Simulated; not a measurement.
The numbers below are computed, except where a source is named.
Cm3+, configuration [Rn] 5f5.5 7p1.5 (fractional occupations, a model configuration).

Code: a radial shooting solver on a logarithmic mesh with Libxc functionals. Model: scalar-relativistic Kohn-Sham, PBE, spin-unpolarised, spherical densities, finite nucleus; Fermi nuclear charge, rms radius 5.8153 fm.

Energy parts (eV):
total: -848908.81
kinetic: 1015820.60
electron-nucleus: -2161139.13
Hartree: 310239.72
exchange-correlation: -13830.00

Orbitals (lengths in bohr, moments of r in powers of bohr; <r^-3> diverges for s and p1/2; r(max) is where P^2 peaks):
\begin{tabular}{lrrrrrr}
orbital & occ. & eigenvalue (eV) & r(max) & <r^4> & <r^-3> & <r> \\ \hline
1s & 2 & -128740.1 & 0.007511 & 1.558e-07 & - & 0.01280 \\
2s & 2 & -24507.88 & 0.04519 & 0.00002087 & - & 0.05371 \\
2p & 6 & -20064.06 & 0.03909 & 0.00001985 & 57040 & 0.05065 \\
3s & 2 & -6304.708 & 0.1283 & 0.0007340 & - & 0.1387 \\
3p & 6 & -5083.067 & 0.1321 & 0.0009044 & 14070 & 0.1439 \\
3d & 10 & -4088.827 & 0.1082 & 0.0007024 & 1502 & 0.1312 \\
4s & 2 & -1677.406 & 0.2849 & 0.01450 & - & 0.2989 \\
4p & 6 & -1278.817 & 0.3065 & 0.02055 & 3785 & 0.3237 \\
4d & 10 & -900.6699 & 0.3091 & 0.02548 & 371.4 & 0.3351 \\
4f & 14 & -508.7753 & 0.2663 & 0.02734 & 84.57 & 0.3274 \\
5s & 2 & -411.4985 & 0.5852 & 0.2459 & - & 0.6130 \\
5p & 6 & -285.3552 & 0.6519 & 0.4075 & 944.1 & 0.6911 \\
5d & 10 & -158.4600 & 0.7299 & 0.7886 & 77.49 & 0.8004 \\
6s & 2 & -90.4232 & 1.220 & 5.224 & - & 1.315 \\
6p & 6 & -58.4652 & 1.446 & 11.50 & 169.7 & 1.589 \\
5f & 5.5 & -42.2016 & 0.9018 & 4.239 & 9.582 & 1.130 \\
7p & 1.5 & -19.9875 & 3.400 & 284.9 & 31.51 & 3.608 \\
\end{tabular}

The highest occupied level is 7p at -19.987 eV. Summed over all electrons, <r^2> = 66.40 bohr^2, which gives a Langevin (diamagnetic) susceptibility term of -52.6 x 10^-6 cm^3/mol. The density falls to 0.001 e/bohr^3 at r = 4.73 bohr. The electron density at the nucleus is 9.651e+06 e/bohr^3 (large components only).

Cost: the calculation behind this needed 0.16 s on one thread (processor not recorded).
